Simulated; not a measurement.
Mt, 109 electrons, occupied as [Rn] 5f14 6d7 7s2 (a chosen configuration; the ground configuration is not known). Method: scalar-relativistic Kohn-Sham, PBE, spin-polarised, spherical densities, finite nucleus; open shells are filled with parallel spins first (spin-orbit coupling, left out, can overturn this in heavy ions); Fermi nuclear charge, rms radius 6.02 fm (estimated from 0.836 A^(1/3) + 0.57 fm); hard spherical wall at 4 bohr; computed with a radial shooting solver on a logarithmic mesh with Libxc functionals.

Normalised radial functions P(r) = r R(r), r in bohr:

r           6d up
0.001939   0.0001
0.002986   0.0004
0.0046     0.0011
0.007085   0.0033
0.01091    0.0096
0.01681    0.0258
0.0259     0.0627
0.03989    0.1275
0.06144    0.1888
0.09464    0.1344
0.1458    -0.1127
0.2245    -0.2521
0.3459     0.1090
0.5327     0.3793
0.8206    -0.1484
1.264     -0.7521
1.947     -0.7549
2.999     -0.3601

6d up: eigenvalue -0.526 eV, 3 radial nodes at r = 0.123, 0.315, 0.753 bohr, <r> = 1.82 bohr, 90 % of the charge inside 2.68 bohr.

The calculation behind this took 0.33 s of wall time on one thread (processor not recorded).
